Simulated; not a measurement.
Values are calculated unless marked as measured or tabulated.
Task: Species: the thorium ion Th8+. Configuration: [Hg] 6p2 (the NIST ground configuration). Level of theory: Dirac Kohn-Sham, PBE, spin-unpolarised, spherical densities, finite nucleus; open shells fill j = l - 1/2 first; Fermi nuclear charge, rms radius 5.7848 fm (a radial shooting solver on a logarithmic mesh with Libxc functionals). Some entries of the table are withheld. Estimate them.

orbital,occ.,eigenvalue (eV),<r> (bohr),<r^2> (bohr^2)
1s1/2,2,-109759.7,0.01411,0.0002787
2s1/2,2,-20410.11,0.05847,0.004121
2p1/2,2,-19688.25,0.04746,0.002849
2p3/2,4,-16255.59,0.05741,0.004017
3s1/2,2,-5185.091,0.1521,0.02664
3p1/2,2,-4853.068,0.1430,0.02397
3p3/2,4,-4066.868,0.1610,0.03012
3d3/2,4,-3530.049,0.1390,0.02267
3d5/2,6,-3368.671,0.1443,0.02432
4s1/2,2,-1373.484,0.3316,0.1243
4p1/2,2,-1224.142,0.3302,0.1242
4p3/2,4,-1021.448,0.3662,0.1524
4d3/2,4,-780.5211,0.3641,0.1529
4d5/2,6,-743.0048,0.3751,0.1620
4f5/2,6,-427.0305,0.3673,0.1585
4f7/2,8,-417.4583,0.3728,0.1631
5s1/2,2,-374.1314,0.6971,0.5430
5p1/2,2,(1),0.7268,0.5929
5p3/2,4,(2),0.8042,0.7251
5d3/2,4,-185.9675,0.9025,(3)
5d5/2,6,-178.9564,0.9286,(4)
6s1/2,2,-131.0535,1.446,2.319
6p1/2,2,-112.5012,1.561,2.707
6p3/2,0,-101.9438,1.704,3.221
5f5/2,0,(5),1.272,1.868
5f7/2,0,(6),1.288,1.914
7s1/2,0,(7),2.620,7.593

Result: 
(1) 5p1/2 eigenvalue (eV): -317.0381
(2) 5p3/2 eigenvalue (eV): -270.2790
(3) 5d3/2 <r^2> (bohr^2): 0.9221
(4) 5d5/2 <r^2> (bohr^2): 0.9760
(5) 5f5/2 eigenvalue (eV): -90.6062
(6) 5f7/2 eigenvalue (eV): -89.6591
(7) 7s1/2 eigenvalue (eV): -66.1208

Time and hardware: the run behind this took 0.16 s on one thread (processor not recorded).
